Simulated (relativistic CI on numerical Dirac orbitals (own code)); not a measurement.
# Charge states of radium

Method of calculation: Dirac-Coulomb-Breit CI, separate exchange-only KLI orbitals for each configuration, model QED (radiative potential, 1s self-energy scaled to tabulated hydrogen-like ionisation energies), valence Slater integrals scaled by 0.9 (own radial code, finite nucleus).

Each species is treated in one configuration, given outside its closed core. Radial values are for the open shell of highest l, unscaled and averaged over j; ζ includes the Breit term. Labels give the leading LS character, summed over repeated terms.

```
  Ion  Configuration  Its lowest level  LS weight (%)  ⟨r⟩ (bohr)  ⟨r²⟩ (bohr²)   ζ (cm⁻¹)  Next level    E (cm⁻¹)
Ra⁷²⁺         3s²3p⁴               ³P2             68      0.1468       0.02509  4.429e+06         ¹S0      193500
Ra⁷³⁺         3s²3p³   J = 3/2 (mixed)             49      0.1462       0.02488  4.471e+06      ⁴S°3/2  6.5645e+06
Ra⁷⁴⁺         3s²3p²               ³P0             68      0.1456       0.02468  4.513e+06         ³P1  6.6446e+06
Ra⁷⁵⁺          3s²3p            ²P°1/2            100       0.145       0.02447  4.555e+06      ²P°3/2  6.8351e+06
Ra⁷⁶⁺            3s²               ¹S0            100                                                             
Ra⁷⁷⁺             3s             ²S1/2            100      0.1447       0.02404                                   
Ra⁷⁸⁺         2s²2p⁶               ¹S0            100                                                             
Ra⁷⁹⁺         2s²2p⁵            ²P°3/2            100     0.05431      0.003634  1.693e+07      ²P°1/2  2.5401e+07
Ra⁸⁰⁺         2s²2p⁴               ³P2             67     0.05402      0.003593  1.713e+07         ¹S0      605080
Ra⁸¹⁺         2s²2p³   J = 3/2 (mixed)             49     0.05373      0.003553  1.733e+07      ⁴S°3/2  2.5597e+07
Ra⁸²⁺         2s²2p²                 ?              ?           ?             ?          ?           ?           ?
Ra⁸³⁺          2s²2p            ²P°1/2            100     0.05318      0.003477  1.775e+07      ²P°3/2  2.6629e+07
Ra⁸⁴⁺            2s²               ¹S0            100                                                             
Ra⁸⁵⁺             2s             ²S1/2            100     0.05798      0.004034                                   
Ra⁸⁶⁺            1s²               ¹S0            100
```

(1) Fill in the row of Ra⁸²⁺.

Results:

(1) Its lowest level ³P0; LS weight (%) 67; ⟨r⟩ (bohr) 0.05345; ⟨r²⟩ (bohr²) 0.003515; ζ (cm⁻¹) 1.754e+07; Next level ³P1; E (cm⁻¹) 2.5907e+07.

Cost: 15 timed runs behind this needed 0.03 to 0.04 s of wall time each (median 0.03 s), on one thread (processor not recorded).
